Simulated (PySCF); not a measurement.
CrF2O2, charge -1, doublet, geometry from GFN2-xTB (such geometries of metal compounds can be far from the true shape) (the multiplicity is a formal guess) (a gas-phase anion, which may not be bound at this level); CASSCF(7,8)/STO-3G run with PySCF.

This input is right and runs as meant.

The PySCF input:
```python
from pyscf import gto, scf, mcscf
import numpy

mol = gto.M(
    atom='''
Cr    0.190144   -0.036042    0.065179
O     1.324071   -0.368118   -0.954203
O     0.525642    0.017499    1.588261
F    -0.809045    1.426324   -0.470402
F    -1.342196   -1.018550   -0.267016
''',
    basis='sto-3g',
    charge=-1,
    spin=1,
    verbose=4,
)

mf = scf.ROHF(mol)
mf.kernel()
mc = mcscf.CASSCF(mf, 8, 7)
mc.fix_spin_(ss=0.75)
mc.kernel()
occ = numpy.linalg.eigvalsh(mc.fcisolver.make_rdm1(mc.ci, mc.ncas, mc.nelecas))[::-1]
ss = mc.fcisolver.spin_square(mc.ci, mc.ncas, mc.nelecas)[0]
print('natural occupations', occ.round(4), ' <S^2>', round(ss, 4))
```

It converges to -1376.26165 Eh.

Edit:
```diff
 mf.kernel()
-mc = mcscf.CASSCF(mf, 8, 7)
+mc = mcscf.CASSCF(mf, 7, 8)
 mc.fix_spin_(ss=0.75)
```

Problem. What does the program do after this edit?

Solution. The numbers of orbitals and electrons are swapped; PySCF takes orbitals first. The run stops with an error: `AssertionError`.

Edit:
```diff
 mf.kernel()
-mc = mcscf.CASSCF(mf, 8, 7)
+mc = mcscf.CASSCF(mf, 39, 7)
 mc.fix_spin_(ss=0.75)
```

Problem. What happens when this is run?

Solution. The active space reaches past the basis. The run stops with an error: `AssertionError`.
